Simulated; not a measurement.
Species: Br IX. Configuration: [Ar] 3d9 (the NIST ground configuration).

Calculated with a radial shooting solver on a logarithmic mesh with Libxc functionals: Dirac Kohn-Sham, PBE, spin-unpolarised, spherical densities, point nucleus; open shells fill j = l - 1/2 first.

Energy parts (hartree):
part                       energy
total                 -2586.05102
kinetic                2652.43885
electron-nucleus      -6096.41851
Hartree                 945.70061
exchange-correlation    -87.77197

Orbitals (lengths in bohr, moments of r in powers of bohr):
[
 {"orbital": "1s1/2", "occ.": "2", "eigenvalue (hartree)": "-494.9211", "<r^4>": "0.00001560"},
 {"orbital": "2s1/2", "occ.": "2", "eigenvalue (hartree)": "-69.24944", "<r^4>": "0.003091"},
 {"orbital": "2p1/2", "occ.": "2", "eigenvalue (hartree)": "-62.92641", "<r^4>": "0.002127"},
 {"orbital": "2p3/2", "occ.": "4", "eigenvalue (hartree)": "-61.17887", "<r^4>": "0.002300"},
 {"orbital": "3s1/2", "occ.": "2", "eigenvalue (hartree)": "-14.06746", "<r^4>": "0.1801"},
 {"orbital": "3p1/2", "occ.": "2", "eigenvalue (hartree)": "-11.85774", "<r^4>": "0.2000"},
 {"orbital": "3p3/2", "occ.": "4", "eigenvalue (hartree)": "-11.59644", "<r^4>": "0.2138"},
 {"orbital": "3d3/2", "occ.": "4", "eigenvalue (hartree)": "-7.76090", "<r^4>": "0.2763"},
 {"orbital": "3d5/2", "occ.": "5", "eigenvalue (hartree)": "-7.71728", "<r^4>": "0.2822"}
]

The highest occupied level is 3d5/2 at -210.00 eV. Summed over all electrons, <r^2> = 6.484 bohr^2, which gives a Langevin (diamagnetic) susceptibility term of -5.14 x 10^-6 cm^3/mol.

Cost: the calculation behind this took 0.09 s (wall time) on one thread (processor not recorded).
